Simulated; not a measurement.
Program: an electronic-structure code. Geometries: PBE0-D4/def2-TZVP. ΔE: electronic, gas phase. CCSD(T)/CBS is the MP2 limit (def2-TZVPP, def2-QZVPP) plus CCSD(T) − MP2 in def2-TZVPP, frozen cores. DFT in def2-TZVPP. Each species was taken in one conformer, which may not be the lowest.

`CB(C)[SiH2]N` + `[F][AlH][NH][SiH3]` → `N[SiH2][NH][AlH][F]` + `CB(C)[SiH3]`  (redistribution)

```csv
species,B2PLYP energy (Eh)
`CB(C)[SiH2]N`,-451.14224
`[F][AlH][NH][SiH3]`,-689.41227
`N[SiH2][NH][AlH][F]`,-744.79326
`CB(C)[SiH3]`,-395.77147
```

Work out ΔE.

ΔE = (-744.79326) + (-395.77147) − (-451.14224) − (-689.41227) = -0.01022 Eh = -26.8 kJ/mol. CCSD(T)/CBS gives -27.2 kJ/mol.

Largest T1 diagnostic among the species: 0.012.

Wall times of runs on species here: PBE0-D4/def2-TZVP vibrational analysis (3 runs), 1.8 to 3.1 min each. They ran on 2 to 4 threads of Arm Neoverse V1 or Arm Neoverse V2 (where recorded). Some shared hosts; development build.
